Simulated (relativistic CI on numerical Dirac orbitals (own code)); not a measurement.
# Forbidden lines of Ra⁴⁸⁺

Calculated at this level of theory: Dirac-Coulomb-Breit CI, orbitals from a KLI potential per configuration, QED by a radiative potential, unscaled Slater integrals (own radial code, finite nucleus).

CI space (outside the closed core [Ar] 3d10): 4s²4p⁶4d⁴, 4s²4p⁶4d³4f, 4s²4p⁵4d⁵, 4s²4p⁵4d⁴4f, 4s4p⁶4d⁵, 4s4p⁶4d⁴4f, 4s²4p⁶4d³5s, 4s²4p⁶4d²4f5s, 4s²4p⁶4d³5p, 4s²4p⁶4d³5d, 4s²4p⁵4d⁴5s, 4p⁶4d⁵4f, 4s²4p⁶4d³5f, 4s4p⁶4d³4f5s, 4s²4p⁶4d²5s5p, 4s²4p⁶4d³6s, 4s²4p⁶4d³6p, 4p⁶4d⁵5p, 4p⁶4d⁶, 4p⁵4d⁷, 4p⁵4d⁶4f, 4s²4p⁶4d²5s², 4s²4p⁶4d4f5s², 4s²4p⁵4d²4f5s², 4s4p⁶4d²4f5s². Double excitations out of closed p, d and f shells are left out; levels of such configurations are missing from the list, as are those of other unlisted configurations, and high levels can miss mixing partners. These lack a partner that the ground configuration has and come out too high: 4s²4p⁵4d⁴5s.

```tsv
λ vac (Å)	Lower	Upper	Type	A (s⁻¹)	gf	Branching (%)
202.45	4s²4p⁶4d⁴ ³H5 [10]	4s²4p⁶4d⁴ ¹G4 [30]	M1	3.84e+05	2.13e-05	33.8
217.63	4s²4p⁶4d⁴ ³F3 [13]	4s²4p⁶4d⁴ ¹G4 [30]	M1	3.12e+05	1.99e-05	27.4
223.30	4s²4p⁶4d⁴ ³F3 [5]	4s²4p⁶4d⁴ ³F4 [17]	M1	2.74e+05	1.84e-05	96.2
225.51	4s²4p⁶4d⁴ ⁵D2 [4]	4s²4p⁶4d⁴ ³F2 [16]	M1	2.69e+05	1.03e-05	25.9
230.06	4s²4p⁶4d⁴ ⁵D3 [9]	4s²4p⁶4d⁴ ³F2 [25]	M1	4.07e+05	1.62e-05	25.6
231.94	4s²4p⁶4d⁴ ³F3 [5]	4s²4p⁶4d⁴ ³F2 [16]	M1	7.60e+05	3.06e-05	73.0
240.22	4s²4p⁶4d⁴ ⁵D4 [20]	4s²4p⁶4d⁴ ³F4 [32]	M1	1.27e+06	9.91e-05	49.8
242.64	4s²4p⁶4d⁴ ⁵D2 [6]	4s²4p⁶4d⁴ ³D1 [22]	M1	1.00e+06	2.66e-05	40.2
242.69	4s²4p⁶4d⁴ ⁵D0 [7]	4s²4p⁶4d⁴ ³D1 [22]	M1	9.00e+05	2.38e-05	36.1
248.06	4s²4p⁶4d⁴ ³H4 [8]	4s²4p⁶4d⁴ ³G5 [23]	M1	1.69e+05	1.72e-05	16.8
256.38	4s²4p⁶4d⁴ ³F3 [13]	4s²4p⁶4d⁴ ³D3 [26]	M1	4.57e+05	3.15e-05	38.4
257.24	4s²4p⁶4d⁴ ⁵D2 [6]	4s²4p⁶4d⁴ ³F3 [21]	M1	1.15e+06	7.98e-05	57.0
258.90	4s²4p⁶4d⁴ ³F4 [3]	4s²4p⁶4d⁴ ³F3 [13]	M1	4.28e+05	3.01e-05	76.0
261.39	4s²4p⁶4d⁴ ³H5 [10]	4s²4p⁶4d⁴ ³H6 [24]	M1	4.54e+05	6.04e-05	54.0
263.40	4s²4p⁶4d⁴ ³H5 [10]	4s²4p⁶4d⁴ ³G5 [23]	M1	2.72e+05	3.11e-05	27.0
270.05	4s²4p⁶4d⁴ ³H4 [8]	4s²4p⁶4d⁴ ⁵D4 [20]	M1	1.27e+06	1.25e-04	70.0
270.48	4s²4p⁶4d⁴ ⁵D3 [9]	4s²4p⁶4d⁴ ³F3 [21]	M1	6.95e+05	5.33e-05	34.5
271.37	4s²4p⁶4d⁴ ⁵D1 [2]	4s²4p⁶4d⁴ ⁵D0 [7]	M1	2.02e+06	2.23e-05	100.0
271.37	4s²4p⁶4d⁴ ¹I6 [11]	4s²4p⁶4d⁴ ³H6 [24]	M1	3.86e+05	5.54e-05	45.9
271.43	4s²4p⁶4d⁴ ⁵D1 [2]	4s²4p⁶4d⁴ ⁵D2 [6]	M1	1.21e+06	6.67e-05	82.3
272.54	4s²4p⁶4d⁴ ³F4 [17]	4s²4p⁶4d⁴ ³F3 [28]	M1	4.79e+05	3.73e-05	46.5
274.12	4s²4p⁶4d⁴ ³F3 [5]	4s²4p⁶4d⁴ ³G4 [14]	M1	1.67e+05	1.69e-05	96.7
274.66	4s²4p⁶4d⁴ ⁵D3 [9]	4s²4p⁶4d⁴ ⁵D4 [20]	M1	4.23e+05	4.31e-05	23.4
277.16	4s²4p⁶4d⁴ ⁵D2 [4]	4s²4p⁶4d⁴ ³D1 [12]	M1	8.15e+05	2.82e-05	99.0
284.27	4s²4p⁶4d⁴ ³F4 [3]	4s²4p⁶4d⁴ ³H5 [10]	M1	4.26e+05	5.68e-05	99.9
293.72	4s²4p⁶4d⁴ ³G4 [14]	4s²4p⁶4d⁴ ³G5 [23]	M1	3.68e+05	5.23e-05	36.5
304.32	4s²4p⁶4d⁴ ³P0 [1]	4s²4p⁶4d⁴ ⁵D1 [2]	M1	8.55e+05	3.56e-05	100.0
304.60	4s²4p⁶4d⁴ ³F4 [3]	4s²4p⁶4d⁴ ³H4 [8]	M1	7.79e+05	9.75e-05	89.6
311.86	4s²4p⁶4d⁴ ⁵D2 [4]	4s²4p⁶4d⁴ ⁵D3 [9]	M1	3.52e+05	3.59e-05	41.0
324.30	4s²4p⁶4d⁴ ³F3 [5]	4s²4p⁶4d⁴ ⁵D3 [9]	M1	5.03e+05	5.55e-05	58.6
```

Terms are leading LS components. Brackets give the number of a level in order of energy, since labels repeat. The list gives strong lines, with weight on those to low levels, among the lowest 400 of 8791 levels, so that lines to higher ones, which can be the strongest, are missing. Levels whose partners in the same complex of configurations lie outside the list can be far off, and so can their lines. Rates are taken at the computed energies, electric ones in the length gauge.

At this charge energies of transitions that change n are usually good to better than 1 %, and those within a shell (Δn = 0) to a few per cent.

LS names give the leading component of a level, which can be under half, so a name can repeat, a term be missing and a line seem to break the LS rules.

The calculation behind this took 7.7 s on one thread of Intel Xeon 6975P-C (Granite Rapids). The host was shared with other jobs, which can slow a run.
